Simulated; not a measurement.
Reactions of C₃H₁₀OSi (`CC[SiH2]CO`).

Gas-phase electronic energies from the program, PBE0-D4/def2-TZVP geometries. CCSD(T)/CBS is the MP2 limit (def2-TZVPP, def2-QZVPP) plus CCSD(T) − MP2 in def2-TZVPP, frozen cores. This one scheme is used for every species, atoms too. For atomizations the MP2-based limit and the directly extrapolated one differ by several kJ/mol either way, and by 10 to 25 for some Ge, Se and Sn compounds, so smaller differences from it don't rank the levels. No spin–orbit coupling; open shells (•) take unrestricted orbitals. Spin–orbit coupling would lower the free atoms: a little for C, O, Si. Each species was taken in one conformer, which may not be the lowest.

Order these by ΔE at CCSD(T)/CBS, lowest first. (An estimate is asked.)
A. `CC[SiH2]CO` → `CC(C)[SiH2]O`
B. `CC[SiH2]CO` → 3 C• + 10 H• + O• + Si•
C. `CC[SiH2]CO` + `O=CO` → `O=CO[SiH2]CO` + ethane
D. `CC[SiH2]CO` → `CCCO` + `[SiH2]`
E. `CC[SiH2]CO` → `C[SiH](C)CO`
F. `CC[SiH2]CO` → CH₃OH + `CC[SiH]`
G. `CC[SiH2]CO` → `CC(C)(O)[SiH3]`
H. `CC[SiH2]CO` → `CCO[SiH2]C`

A (-1.71 eV), H (-1.44 eV), C (-1.01 eV), E (-0.57 eV), G (+0.06 eV), F (+2.24 eV), D (+2.43 eV), B (+57.05 eV).

Largest T1 diagnostic: 0.016, for `O=CO`.

Wall-clock times of runs on species here (3 to 15 atoms): PBE0-D4/def2-TZVPP single point (12 runs), 0.25 to 4.1 s each; CCSD(T)/def2-TZVPP single point (12 runs), 0.35 s to 18 min each. They ran on 2 to 4 threads of various AMD EPYC, Arm Neoverse and Intel Xeon processors (where recorded). Some hosts were shared, so the times are rough. The program was a development build.
